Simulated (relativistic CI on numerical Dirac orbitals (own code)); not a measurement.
# Electric-dipole transitions in Fl85+

Method of calculation: Dirac-Coulomb-Breit CI, orbitals from a KLI potential per configuration, model QED (radiative potential, 1s self-energy scaled to tabulated hydrogen-like ionisation energies up to Z = 110 and extrapolated), unscaled Slater integrals (own radial code, finite nucleus).

Configurations in the expansion (outside the closed core [Ar]): 3d10 4s, 3d10 4p, 3d10 4d, 3d10 4f, 3d10 5s, 3d10 5p, 3d9 4s2, 3d10 5d, 3d10 5f, 3d9 4p2, 3d10 5g, 3d8 4s 4p2, 3d9 4s 4p, 3d9 4p 4d, 3d10 6s, 3d8 4s 4d2, 3d10 6p, 3d9 4p 4f, 3d10 6d, 3d8 4s 4f2, 3d9 4d2, 3d10 6f, 3d9 4s 4d, 3d9 4d 4f, 3d10 7s, 3d9 4s 4f, 3d9 4f2, 3d10 8s, 3d8 4s2 4p, 3d8 4s2 4d, 3d9 4s 5s, 3d8 4s2 4f, 3d9 4s 5p, 3d8 4s 4p 4d, 3d9 4s 5d, 3d8 4s 4p 4f. Levels of other configurations are missing.

| λ vac (Å) | Lower | Upper | A (s⁻¹) | log gf | S velocity/length |
| --- | --- | --- | --- | --- | --- |
| 1.8623 | 3d10 4s 2S_1/2 [1] | 3d9 4s 4f 2P°_3/2 [194] | 2.50e+15 | 0.72 | 1.00 |
| 1.8624 | 3d10 4p 2P°_1/2 [2] | 3d9 4p 4f 2P_1/2 [211] | 2.65e+15 | 0.44 | 0.97 |
| 1.8626 | 3d10 4s 2S_1/2 [1] | 3d9 4s 4f 2P°_1/2 [192] | 2.62e+15 | 0.44 | 1.00 |
| 1.8644 | 3d10 4p 2P°_1/2 [2] | 3d9 4p 4f 2D_3/2 [210] | 2.67e+15 | 0.74 | 0.97 |
| 1.9923 | 3d10 4p 2P°_3/2 [3] | 3d9 4p 4f 2S_1/2 [344] | 2.37e+15 | 0.45 | 0.96 |
| 1.9932 | 3d10 4s 2S_1/2 [1] | 3d9 4s 4f 2P°_1/2 [134] | 2.30e+15 | 0.44 | 1.00 |
| 1.9939 | 3d10 4p 2P°_3/2 [3] | 3d9 4p 4f 2D_5/2 [343] | 2.37e+15 | 0.93 | 0.96 |
| 1.9942 | 3d10 4p 2P°_3/2 [3] | 3d9 4p 4f 2P_3/2 [342] | 2.28e+15 | 0.74 | 0.97 |
| 1.9942 | 3d10 4s 2S_1/2 [1] | 3d9 4s 4f 2P°_3/2 [133] | 2.36e+15 | 0.75 | 1.00 |
| 1.9953 | 3d10 4p 2P°_1/2 [2] | 3d9 4p 4f 2D_3/2 [172] | 2.39e+15 | 0.76 | 0.97 |
| 1.9957 | 3d10 4p 2P°_1/2 [2] | 3d9 4p 4f 2P_1/2 [171] | 2.40e+15 | 0.46 | 0.97 |
| 4.3382 | 3d10 4d 2D_3/2 [4] | 3d10 5f 2F°_5/2 [19] | 1.33e+14 | 0.35 | 0.99 |
| 4.5923 | 3d10 4d 2D_5/2 [5] | 3d10 5f 2F°_7/2 [20] | 1.45e+14 | 0.56 | 0.99 |
| 5.0029 | 3d10 4f 2F°_5/2 [6] | 3d10 5g 2G_7/2 [22] | 2.44e+14 | 0.86 | 0.97 |
| 5.0978 | 3d10 4f 2F°_7/2 [7] | 3d10 5g 2G_9/2 [23] | 2.47e+14 | 0.98 | 0.97 |
| 8.9120 | 3d9 4s 4p 2F°_7/2 [13] | 3d9 4s 4d 2G_9/2 [52] | 5.12e+13 | 0.78 | 0.96 |
| 8.9537 | 3d10 4p 2P°_1/2 [2] | 3d10 4d 2D_3/2 [4] | 3.68e+13 | 0.25 | 1.02 |
| 9.3858 | 3d9 4s2 2D_5/2 [10] | 3d9 4s 4p 2D°_5/2 [38] | 4.38e+13 | 0.54 | 1.01 |
| 9.4257 | 3d9 4s2 2D_5/2 [10] | 3d9 4s 4p 2F°_7/2 [36] | 4.43e+13 | 0.67 | 0.99 |
| 9.4974 | 3d10 4s 2S_1/2 [1] | 3d10 4p 2P°_3/2 [3] | 3.24e+13 | 0.24 | 0.99 |

Terms are leading LS components. Brackets give the number of a level in order of energy, since labels repeat. The list gives strong lines, with weight on those to low levels, among the lowest 400 of 4281 levels, so that lines to higher ones, which can be the strongest, are missing. Levels whose partners in the same complex of configurations lie outside the list can be far off, and so can their lines. Rates are taken at the computed energies, electric ones in the length gauge. A velocity-to-length ratio far from 1 marks an uncertain rate.

At this charge energies of transitions that change n are usually good to better than 1 %, and those within a shell (Δn = 0) to a few per cent.

LS names give the leading component of a level, which can be under half, so a name can repeat, a term be missing and a line seem to break the LS rules.

Time and hardware: the calculation behind this took 5.9 s (wall time) on one thread (processor not recorded).
